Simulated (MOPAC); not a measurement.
MOPAC input (PM6):

```
PM6 FORCE THERMO(298,298) PRECISE LET CHARGE=-1 GEO-OK AUX(PRECISION=9) THREADS=1
H3BP

B    -0.50480852 1   -0.88452322 1   -1.14875612 1
H     0.39655964 1   -1.69181515 1   -1.17598348 1
P     0.21322550 1    0.44099298 1    0.33693492 1
H    -1.03743047 1    0.98508332 1    0.83500714 1
H     0.56463594 1   -0.45127135 1    1.42816781 1
```

Output:

```
 *******************************************************************************
 **                                                                           **
 **                              MOPAC v23.2.5                                **
 **                                                                           **
 *******************************************************************************
 ** MOPAC's Digital Object Identifier: https://doi.org/10.5281/zenodo.6511958 **
 **                                                                           **
 ** Please cite the open-source release paper for use of this MOPAC version:  **
 ** J. E. Moussa and J. J. P. Stewart (2026)                                  **
 ** MOPAC: An open-source semiempirical molecular orbital program             **
 ** J. Open Source Softw., 11(119), 8025, https://doi.org/10.21105/joss.08025 **
 *******************************************************************************

                              PM6 CALCULATION RESULTS

 *******************************************************************************
 *  PM6        - The PM6 Hamiltonian to be used
 *  GEO-OK     - OVERRIDE INTERATOMIC DISTANCE AND OTHER SAFETY CHECKS
 *
 *
 *
 *                 CHARGE ON SYSTEM = -1
 *
 *
 *
 *  LET        - OVERRIDE SOME SAFETY CHECKS
 *  PRECISE    - TIGHTER CRITERIA TO BE USED
 *  FORCE      - FORCE CALCULATION SPECIFIED
 *  AUX        - OUTPUT AUXILIARY INFORMATION
 *  THERMO     - THERMODYNAMIC QUANTITIES TO BE CALCULATED
 *******************************************************************************
PM6 FORCE THERMO(298,298) PRECISE LET CHARGE=-1 GEO-OK AUX(PRECISION=9) THREADS=1
 H3BP

   ATOM   CHEMICAL          X               Y               Z
  NUMBER   SYMBOL      (ANGSTROMS)     (ANGSTROMS)     (ANGSTROMS)

     1       B         -0.50480852  *  -0.88452322  *  -1.14875612  *
     2       H          0.39655964  *  -1.69181515  *  -1.17598348  *
     3       P          0.21322550  *   0.44099298  *   0.33693492  *
     4       H         -1.03743047  *   0.98508332  *   0.83500714  *
     5       H          0.56463594  *  -0.45127135  *   1.42816781  *

          CARTESIAN COORDINATES

    NO.       ATOM           X           Y           Z

     1         B         -0.5048     -0.8845     -1.1488
     2         H          0.3966     -1.6918     -1.1760
     3         P          0.2132      0.4410      0.3369
     4         H         -1.0374      0.9851      0.8350
     5         H          0.5646     -0.4513      1.4282

 General Reference for PM6:
 "Optimization of Parameters for Semiempirical Methods V: Modification of NDDO Approximations
 and Application to 70 Elements", J. J. P. Stewart, J. Mol. Mod., 13, 1173-1213 (2007)
 URL: https://link.springer.com/article/10.1007/s00894-007-0233-4

           Empirical Formula: H3 B P  =     5 atoms

[...]
 TRANSITION DIPOLE   0.7529         B 1 -- H 2         +29.1% ( 66.9%)      4.1%
 TRAVEL (Ang.)       0.1532         P 3 -- H 4         +13.6% ( 45.7%)     41.9%
 REDUCED MASS        4.5149         P 3 -- H 5          +5.0% ( 27.7%)     14.5%
 EFFECTIVE MASS     11.1108
 FORCE CONSTANT      1.0765

 VIBRATION          5    5A          ATOM PAIR     ENERGY CONTRIBUTION    RADIAL
 FREQUENCY           978.36         B 1 -- H 2         +88.6% ( 92.3%)      1.9%
 TRANSITION DIPOLE   0.2982         B 1 -- P 3          +6.8% ( 25.5%)     26.2%
 TRAVEL (Ang.)       0.2948         P 3 -- H 4          +2.4% ( 15.3%)     19.8%
 REDUCED MASS        0.7932         P 3 -- H 5          +2.2% ( 14.5%)      5.3%
 EFFECTIVE MASS      2.1826
 FORCE CONSTANT      0.4474

 VIBRATION          6    6A          ATOM PAIR     ENERGY CONTRIBUTION    RADIAL
 FREQUENCY          1105.53         P 3 -- H 4         +49.6% ( 53.5%)      1.9%
 TRANSITION DIPOLE   0.4046         P 3 -- H 5         +48.3% ( 52.7%)      2.6%
 TRAVEL (Ang.)       0.3481         B 1 -- P 3          +1.4% (  9.1%)     36.3%
 REDUCED MASS        0.5034         B 1 -- H 2          +0.7% (  6.2%)      1.2%
 EFFECTIVE MASS      1.5056
 FORCE CONSTANT      0.3625

 VIBRATION          7    7A          ATOM PAIR     ENERGY CONTRIBUTION    RADIAL
 FREQUENCY          2747.97         P 3 -- H 5         +94.9% ( 97.6%)     99.8%
 TRANSITION DIPOLE   0.3991         P 3 -- H 4          +2.7% ( 16.5%)     68.3%
 TRAVEL (Ang.)       0.1662         B 1 -- H 2          +2.3% ( 15.1%)     99.8%
 REDUCED MASS        0.8888         B 1 -- P 3          +0.1% (  3.7%)      1.2%
 EFFECTIVE MASS      1.3256
 FORCE CONSTANT      3.9544

 VIBRATION          8    8A          ATOM PAIR     ENERGY CONTRIBUTION    RADIAL
 FREQUENCY          2753.52         P 3 -- H 4         +94.9% ( 97.4%)    100.0%
 TRANSITION DIPOLE   0.3042         P 3 -- H 5          +3.2% ( 17.8%)     61.4%
 TRAVEL (Ang.)       0.1667         B 1 -- H 2          +1.8% ( 13.5%)     99.9%
 REDUCED MASS        0.8813         B 1 -- P 3          +0.1% (  3.3%)      4.8%
 EFFECTIVE MASS      1.2790
 FORCE CONSTANT      3.9368

 VIBRATION          9    9A          ATOM PAIR     ENERGY CONTRIBUTION    RADIAL
 FREQUENCY          2771.11         B 1 -- H 2         +95.3% ( 97.9%)    100.0%
 TRANSITION DIPOLE   0.9605         P 3 -- H 4          +2.5% ( 15.7%)     98.7%
 TRAVEL (Ang.)       0.1692         P 3 -- H 5          +1.5% ( 12.4%)     96.9%
 REDUCED MASS        0.8498         B 1 -- P 3          +0.7% (  8.6%)      4.9%
 EFFECTIVE MASS      1.4298
 FORCE CONSTANT      3.8449

      SYMMETRY NUMBER FOR POINT-GROUP C1  =  1

          SYSTEM IS A GROUND STATE

 H3BP

          MOLECULE IS NOT LINEAR

          THERE ARE  9 GENUINE VIBRATIONS IN THIS SYSTEM
          THIS THERMODYNAMICS CALCULATION IS LIMITED TO
          MOLECULES WHICH HAVE NO INTERNAL ROTATIONS

                    CALCULATED THERMODYNAMIC PROPERTIES
                                          *
   TEMP. (K)   PARTITION FUNCTION   H.O.F.    ENTHALPY  HEAT CAPACITY ENTROPY
                                   KCAL/MOL   CAL/MOLE    CAL/K/MOL  CAL/K/MOL

 298.00  VIB.     0.1655D+01                   634.5743     5.5346     3.1303
         ROT.     0.7553D+04                   888.2803     2.9808    20.7260
         INT.     0.1250D+05                  1522.8546     8.5154    23.8563
         TRA.     0.2900D+27                  1480.4672     4.9680    37.3228
         TOT.                       65.795    3003.3217    13.4834    61.1790

   *: NOTE: HEATS OF FORMATION ARE RELATIVE TO THE
            ELEMENTS IN THEIR STANDARD STATE AT 298K
              (=  Standard Enthalpy of Formation).

            Hvib:  Zero-point energy is not included.
                   frequencies of less than zero cm-1 are not included.
            Hrot = (3/2)RT
            Htra = (3/2)RT + pV = (5/2)RT

            Heat capacity is Cp, not Cv

          For more information, see: HTTP://OpenMOPAC.net/Manual/thermochemistry.html

           FORCE CONSTANT IN CARTESIAN COORDINATES (Millidynes/A)

    ATOM   CHEMICAL       X               Y               Z
   NUMBER   SYMBOL  FORCE CONSTANT  FORCE CONSTANT  FORCE CONSTANT

      1       B        4.467664        2.130379        0.084100
      2       H        4.177009        0.480014        0.036021
      3       P        5.388476        2.428146        3.752633
      4       H        3.656241        0.256454        1.026296
      5       H        1.745268        0.661887        2.477710

 **********************
 *                    *
 * JOB ENDED NORMALLY *
 *                    *
 **********************

 == MOPAC DONE ==
```

The dipole moment of an ion depends on the origin.
